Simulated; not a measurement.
All values below come from an electronic-structure code with PBE-D3(BJ)/def2-SVP. No frequencies were computed at this level.

Input:
```yaml
crystal:
  periodic: [false, false, false]
  atoms:
    - { symbol: Si, position_ang: [2.142086, -0.029876, 1.514074] }
    - { symbol: Si, position_ang: [-0.015281, 2.155643, 1.484652] }
    - { symbol: Si, position_ang: [-2.166217, -0.03187, 1.552767] }
    - { symbol: Si, position_ang: [-0.01439, -2.218787, 1.548161] }
    - { symbol: Si, position_ang: [2.127018, -0.109994, -1.555336] }
    - { symbol: Si, position_ang: [-0.022391, 2.085666, -1.569355] }
    - { symbol: Si, position_ang: [-2.19806, -0.095196, -1.52331] }
    - { symbol: Si, position_ang: [-0.051051, -2.274693, -1.519718] }
    - { symbol: O, position_ang: [1.335202, 1.337556, 1.823699] }
    - { symbol: O, position_ang: [1.301597, -1.343538, 1.886788] }
    - { symbol: O, position_ang: [2.639677, -0.025947, -0.024052] }
    - { symbol: O, position_ang: [-1.336078, 1.322563, 1.855282] }
    - { symbol: O, position_ang: [0.007143, 2.634854, -0.058746] }
    - { symbol: O, position_ang: [-1.33322, -1.357121, 1.907149] }
    - { symbol: O, position_ang: [-2.674412, -0.028696, 0.020094] }
    - { symbol: O, position_ang: [-0.017087, -2.734539, 0.028546] }
    - { symbol: O, position_ang: [1.303186, 1.232458, -1.920952] }
    - { symbol: O, position_ang: [1.294782, -1.446213, -1.859627] }
    - { symbol: O, position_ang: [-1.35657, 1.236575, -1.887815] }
    - { symbol: O, position_ang: [-1.368982, -1.425472, -1.866213] }
    - { symbol: O, position_ang: [3.423691, -0.110407, 2.485953] }
    - { symbol: H, position_ang: [4.080454, 0.58055, 2.474937] }
    - { symbol: O, position_ang: [-0.10502, 3.453794, 2.433806] }
    - { symbol: H, position_ang: [0.445659, 4.210637, 2.251072] }
    - { symbol: O, position_ang: [-3.444551, -0.083562, 2.530193] }
    - { symbol: H, position_ang: [-3.887619, 0.726397, 2.769787] }
    - { symbol: O, position_ang: [0.004654, -3.573607, 2.413233] }
    - { symbol: H, position_ang: [-0.022165, -3.529425, 3.365829] }
    - { symbol: O, position_ang: [3.403249, -0.223799, -2.53122] }
    - { symbol: H, position_ang: [4.051969, 0.474652, -2.55393] }
    - { symbol: O, position_ang: [-0.021014, 3.435537, -2.449618] }
    - { symbol: H, position_ang: [-0.133659, 3.376575, -3.39489] }
    - { symbol: O, position_ang: [-3.491732, -0.160275, -2.477339] }
    - { symbol: H, position_ang: [-4.265994, 0.357444, -2.272811] }
    - { symbol: O, position_ang: [-0.146411, -3.564544, -2.471683] }
    - { symbol: H, position_ang: [0.511237, -4.252943, -2.409407] }
basis:
  gaussian: { orbitals: def2-svp }
hamiltonian:
  xc: pbe
  dispersion: d3bj
relax:
  max_steps: 150
  f_tol: 0.02
scf:
  lower_state_search: "off"
```

Output:

```
[...]
4892 factors; their error is unknown
mean field -104008.28635041 eV, -3822.2340240289 hartree, gradient 1.2e-6 eV, S^2 0.000000; 0 other end points of the search recorded, 0 dependent functions left out
reference -104008.28641727 eV, -3822.2340264860 hartree; 140, 140 occupied and 324, 324 virtual orbitals, 4892 factors
relax step  21: F+E_penalty+E_count = -104010.04057483 eV  Δ(F+E_penalty+E_count) = -6.622e-4 eV  max|allowed force component| = 1.914e-1 eV/Å  Δτ_max = 0.0547 Å  (19 SCF iters, accepted)
these checks for a lower state are left out or cut short: stability, starts, cluster_reference, orbital_swaps, neighbouring_geometries, increment
4892 factors; their error is unknown
mean field -104008.28912137 eV, -3822.2341258600 hartree, gradient 2.1e-6 eV, S^2 0.000000; 0 other end points of the search recorded, 0 dependent functions left out
reference -104008.28918818 eV, -3822.2341283153 hartree; 140, 140 occupied and 324, 324 virtual orbitals, 4892 factors
relax step  22: F+E_penalty+E_count = -104010.04422864 eV  Δ(F+E_penalty+E_count) = -3.654e-3 eV  max|allowed force component| = 6.587e-2 eV/Å  Δτ_max = 0.0844 Å  (18 SCF iters, accepted)
these checks for a lower state are left out or cut short: stability, starts, cluster_reference, orbital_swaps, neighbouring_geometries, increment
4892 factors; their error is unknown
mean field -104008.29409839 eV, -3822.2343087620 hartree, gradient 3.0e-6 eV, S^2 0.000000; 0 other end points of the search recorded, 0 dependent functions left out
reference -104008.29416526 eV, -3822.2343112195 hartree; 140, 140 occupied and 324, 324 virtual orbitals, 4892 factors
relax step  23: F+E_penalty+E_count = -104010.04891527 eV  Δ(F+E_penalty+E_count) = -4.687e-3 eV  max|allowed force component| = 3.150e-2 eV/Å  Δτ_max = 0.1266 Å  (18 SCF iters, accepted)
these checks for a lower state are left out or cut short: stability, starts, cluster_reference, orbital_swaps, neighbouring_geometries, increment
4892 factors; their error is unknown
mean field -104008.25315501 eV, -3822.2328041206 hartree, gradient 1.2e-6 eV, S^2 0.000000; 0 other end points of the search recorded, 0 dependent functions left out
reference -104008.25322201 eV, -3822.2328065828 hartree; 140, 140 occupied and 324, 324 virtual orbitals, 4892 factors
relax step  24: F+E_penalty+E_count = -104010.00760695 eV  Δ(F+E_penalty+E_count) = +4.131e-2 eV  max|allowed force component| = 1.643e0 eV/Å  Δτ_max = 0.1854 Å  (19 SCF iters, rejected (line search))
these checks for a lower state are left out or cut short: stability, starts, cluster_reference, orbital_swaps, neighbouring_geometries, increment
4892 factors; their error is unknown
mean field evaluation 192: about -104008.2946 eV, gradient 3.2e-4 eV
mean field -104008.29462936 eV, -3822.2343282746 hartree, gradient 1.0e-6 eV, S^2 0.000000; 0 other end points of the search recorded, 0 dependent functions left out
reference -104008.29469603 eV, -3822.2343307247 hartree; 140, 140 occupied and 324, 324 virtual orbitals, 4892 factors
relax step  25: F+E_penalty+E_count = -104010.05066980 eV  Δ(F+E_penalty+E_count) = -1.755e-3 eV  max|allowed force component| = 5.919e-2 eV/Å  Δτ_max = 0.0927 Å  (19 SCF iters, accepted)
these checks for a lower state are left out or cut short: stability, starts, cluster_reference, orbital_swaps, neighbouring_geometries, increment
4892 factors; their error is unknown
mean field -104008.30053454 eV, -3822.2345452861 hartree, gradient 2.4e-6 eV, S^2 0.000000; 0 other end points of the search recorded, 0 dependent functions left out
reference -104008.30060127 eV, -3822.2345477385 hartree; 140, 140 occupied and 324, 324 virtual orbitals, 4892 factors
relax step  26: F+E_penalty+E_count = -104010.05579926 eV  Δ(F+E_penalty+E_count) = -5.129e-3 eV  max|allowed force component| = 4.483e-2 eV/Å  Δτ_max = 0.0949 Å  (19 SCF iters, accepted)
these checks for a lower state are left out or cut short: stability, starts, cluster_reference, orbital_swaps, neighbouring_geometries, increment
4892 factors; their error is unknown
mean field -104008.30334250 eV, -3822.2346484767 hartree, gradient 1.2e-6 eV, S^2 0.000000; 0 other end points of the search recorded, 0 dependent functions left out
reference -104008.30340932 eV, -3822.2346509322 hartree; 140, 140 occupied and 324, 324 virtual orbitals, 4892 factors
relax step  27: F+E_penalty+E_count = -104010.05490172 eV  Δ(F+E_penalty+E_count) = +8.975e-4 eV  max|allowed force component| = 1.805e-1 eV/Å  Δτ_max = 0.1424 Å  (19 SCF iters, rejected (line search))
these checks for a lower state are left out or cut short: stability, starts, cluster_reference, orbital_swaps, neighbouring_geometries, increment
4892 factors; their error is unknown
mean field -104008.30368162 eV, -3822.2346609391 hartree, gradient 1.4e-6 eV, S^2 0.000000; 0 other end points of the search recorded, 0 dependent functions left out
reference -104008.30374835 eV, -3822.2346633917 hartree; 140, 140 occupied and 324, 324 virtual orbitals, 4892 factors
relax step  28: F+E_penalty+E_count = -104010.05826659 eV  Δ(F+E_penalty+E_count) = -2.467e-3 eV  max|allowed force component| = 3.264e-2 eV/Å  Δτ_max = 0.0712 Å  (19 SCF iters, accepted)
these checks for a lower state are left out or cut short: stability, starts, cluster_reference, orbital_swaps, neighbouring_geometries, increment
4892 factors; their error is unknown
mean field -104008.30516157 eV, -3822.2347153265 hartree, gradient 1.3e-6 eV, S^2 0.000000; 0 other end points of the search recorded, 0 dependent functions left out
reference -104008.30522837 eV, -3822.2347177812 hartree; 140, 140 occupied and 324, 324 virtual orbitals, 4892 factors
relax step  29: F+E_penalty+E_count = -104010.05906499 eV  Δ(F+E_penalty+E_count) = -7.984e-4 eV  max|allowed force component| = 2.572e-1 eV/Å  Δτ_max = 0.0693 Å  (19 SCF iters, accepted)
these checks for a lower state are left out or cut short: stability, starts, cluster_reference, orbital_swaps, neighbouring_geometries, increment
4892 factors; their error is unknown
mean field evaluation 224: about -104008.5511 eV, gradient 4.9e0 eV
mean field -104008.30913536 eV, -3822.2348613604 hartree, gradient 1.7e-6 eV, S^2 0.000000; 0 other end points of the search recorded, 0 dependent functions left out
reference -104008.30920222 eV, -3822.2348638174 hartree; 140, 140 occupied and 324, 324 virtual orbitals, 4892 factors
relax step  30: F+E_penalty+E_count = -104010.06355712 eV  Δ(F+E_penalty+E_count) = -4.492e-3 eV  max|allowed force component| = 4.082e-2 eV/Å  Δτ_max = 0.1068 Å  (19 SCF iters, accepted)
these checks for a lower state are left out or cut short: stability, starts, cluster_reference, orbital_swaps, neighbouring_geometries, increment
4892 factors; their error is unknown
mean field -104008.31016148 eV, -3822.2348990695 hartree, gradient 1.3e-6 eV, S^2 0.000000; 0 other end points of the search recorded, 0 dependent functions left out
reference -104008.31022841 eV, -3822.2349015294 hartree; 140, 140 occupied and 324, 324 virtual orbitals, 4892 factors
relax step  31: F+E_penalty+E_count = -104010.06530094 eV  Δ(F+E_penalty+E_count) = -1.744e-3 eV  max|allowed force component| = 2.707e-1 eV/Å  Δτ_max = 0.1602 Å  (19 SCF iters, accepted)
these checks for a lower state are left out or cut short: stability, starts, cluster_reference, orbital_swaps, neighbouring_geometries, increment
4892 factors; their error is unknown
mean field -104008.31404298 eV, -3822.2350417123 hartree, gradient 1.2e-6 eV, S^2 0.000000; 0 other end points of the search recorded, 0 dependent functions left out
reference -104008.31411001 eV, -3822.2350441754 hartree; 140, 140 occupied and 324, 324 virtual orbitals, 4892 factors
relax step  32: F+E_penalty+E_count = -104010.06728196 eV  Δ(F+E_penalty+E_count) = -1.981e-3 eV  max|allowed force component| = 1.115e-1 eV/Å  Δτ_max = 0.2000 Å  (19 SCF iters, accepted)
these checks for a lower state are left out or cut short: stability, starts, cluster_reference, orbital_swaps, neighbouring_geometries, increment
4892 factors; their error is unknown
mean field -104008.31602693 eV, -3822.2351146211 hartree, gradient 2.4e-6 eV, S^2 0.000000; 0 other end points of the search recorded, 0 dependent functions left out
reference -104008.31609397 eV, -3822.2351170847 hartree; 140, 140 occupied and 324, 324 virtual orbitals, 4892 factors
relax step  33: F+E_penalty+E_count = -104010.06976416 eV  Δ(F+E_penalty+E_count) = -2.482e-3 eV  max|allowed force component| = 8.611e-3 eV/Å  Δτ_max = 0.0277 Å  (18 SCF iters, accepted)
these checks for a lower state are left out or cut short: stability, starts, cluster_reference, orbital_swaps, neighbouring_geometries, increment
4892 factors; their error is unknown
mean field evaluation 256: about -104008.3161 eV, gradient 2.5e-4 eV
mean field -104008.31607933 eV, -3822.2351165465 hartree, gradient 2.8e-6 eV, S^2 0.000000; 0 other end points of the search recorded, 0 dependent functions left out
reference -104008.31614636 eV, -3822.2351190101 hartree; 140, 140 occupied and 324, 324 virtual orbitals, 4892 factors
relax step  34: F+E_penalty+E_count = -104010.06979724 eV  Δ(F+E_penalty+E_count) = -3.308e-5 eV  max|allowed force component| = 8.029e-2 eV/Å  Δτ_max = 0.0386 Å  (19 SCF iters, accepted)
these checks for a lower state are left out or cut short: stability, starts, cluster_reference, orbital_swaps, neighbouring_geometries, increment
4892 factors; their error is unknown
mean field -104008.31596011 eV, -3822.2351121655 hartree, gradient 2.7e-6 eV, S^2 0.000000; 0 other end points of the search recorded, 0 dependent functions left out
reference -104008.31602714 eV, -3822.2351146287 hartree; 140, 140 occupied and 324, 324 virtual orbitals, 4892 factors
relax step  35: F+E_penalty+E_count = -104010.07008062 eV  Δ(F+E_penalty+E_count) = -2.834e-4 eV  max|allowed force component| = 6.432e-3 eV/Å  Δτ_max = 0.0144 Å  (19 SCF iters, accepted)
Total energy: -104010.07014765 eV, -3822.2995773683 hartree
Atom 0 at     2.207508    -0.093948     1.560256 Å, force     0.001627     0.001071     0.000391 eV/Å
Atom 1 at     0.101617     2.225576     1.519635 Å, force    -0.005240    -0.001049     0.001010 eV/Å
Atom 2 at    -2.221982     0.097603     1.534259 Å, force     0.001073     0.003036     0.006432 eV/Å
Atom 3 at    -0.099701    -2.220455     1.579166 Å, force    -0.000066     0.001020     0.004446 eV/Å
Atom 4 at     2.178610    -0.161473    -1.585088 Å, force     0.002330     0.003345    -0.000195 eV/Å
Atom 5 at     0.075518     2.180684    -1.626536 Å, force    -0.001546    -0.000864    -0.002116 eV/Å
Atom 6 at    -2.245506     0.060181    -1.612616 Å, force     0.000927     0.000715    -0.003577 eV/Å
Atom 7 at    -0.155288    -2.271510    -1.559480 Å, force    -0.003021    -0.000861    -0.003022 eV/Å
Atom 8 at     1.255551     1.170747     2.053855 Å, force    -0.000663    -0.001152    -0.001632 eV/Å
Atom 9 at     1.403591    -1.529812     1.698097 Å, force     0.000557     0.000140     0.000901 eV/Å
Atom 10 at     2.636564     0.155367    -0.021208 Å, force     0.000211     0.000139    -0.000179 eV/Å
Atom 11 at    -1.398770     1.533978     1.649283 Å, force     0.001887     0.000430    -0.000070 eV/Å
Atom 12 at     0.362939     2.633044    -0.064348 Å, force     0.002539     0.001090    -0.000686 eV/Å
Atom 13 at    -1.228694    -1.113541     2.080526 Å, force     0.001504    -0.001501    -0.001056 eV/Å
Atom 14 at    -2.667444    -0.178656    -0.028814 Å, force    -0.003709     0.000097    -0.002494 eV/Å
Atom 15 at    -0.428921    -2.670223     0.026278 Å, force     0.000836    -0.001492    -0.001004 eV/Å
Atom 16 at     1.229399     1.093221    -2.110443 Å, force    -0.000202    -0.001217    -0.000657 eV/Å
Atom 17 at     1.349555    -1.584322    -1.659584 Å, force     0.001261    -0.001364     0.001008 eV/Å
Atom 18 at    -1.416952     1.479400    -1.775438 Å, force    -0.000958     0.001047     0.002247 eV/Å
Atom 19 at    -1.304475    -1.215304    -2.095356 Å, force     0.000482     0.001615     0.000364 eV/Å
Atom 20 at     3.533150    -0.211806     2.534910 Å, force     0.000977    -0.000470     0.000139 eV/Å
Atom 21 at     3.954510     0.638925     2.744926 Å, force    -0.001072    -0.000641    -0.000648 eV/Å
Atom 22 at     0.227911     3.559519     2.481940 Å, force     0.000459     0.001091     0.001046 eV/Å
Atom 23 at    -0.275698     4.330282     2.168934 Å, force    -0.000591    -0.001396     0.000196 eV/Å
Atom 24 at    -3.619420     0.152006     2.407980 Å, force     0.000612     0.000227    -0.001383 eV/Å
Atom 25 at    -3.496942     0.214313     3.370356 Å, force     0.001090    -0.000635    -0.000234 eV/Å
Atom 26 at    -0.154156    -3.589261     2.497623 Å, force    -0.000829    -0.001361    -0.000382 eV/Å
Atom 27 at     0.360519    -3.537089     3.320885 Å, force    -0.000409     0.001837    -0.000631 eV/Å
Atom 28 at     3.496307    -0.343934    -2.559592 Å, force    -0.001809    -0.002053     0.000780 eV/Å
Atom 29 at     4.090030     0.425123    -2.591666 Å, force    -0.000194     0.001557    -0.000695 eV/Å
Atom 30 at     0.146770     3.561210    -2.526297 Å, force     0.000339     0.001420     0.000433 eV/Å
Atom 31 at    -0.245465     3.482733    -3.412697 Å, force     0.000591    -0.002197     0.000970 eV/Å
Atom 32 at    -3.576521     0.203953    -2.573019 Å, force     0.002039     0.000476     0.000533 eV/Å
Atom 33 at    -4.165830    -0.569477    -2.571496 Å, force    -0.001232    -0.001870    -0.001172 eV/Å
Atom 34 at    -0.272446    -3.599550    -2.527498 Å, force     0.000533     0.000807     0.001765 eV/Å
Atom 35 at     0.363861    -4.307105    -2.327732 Å, force    -0.000334    -0.001035    -0.000829 eV/Å
Dipole moment:     0.227722     0.269518     0.271867 e Å
Checks for a lower state left out: stability, starts, cluster_reference, orbital_swaps, neighbouring_geometries, increment
```

Cost: very roughly 50 core-minutes.
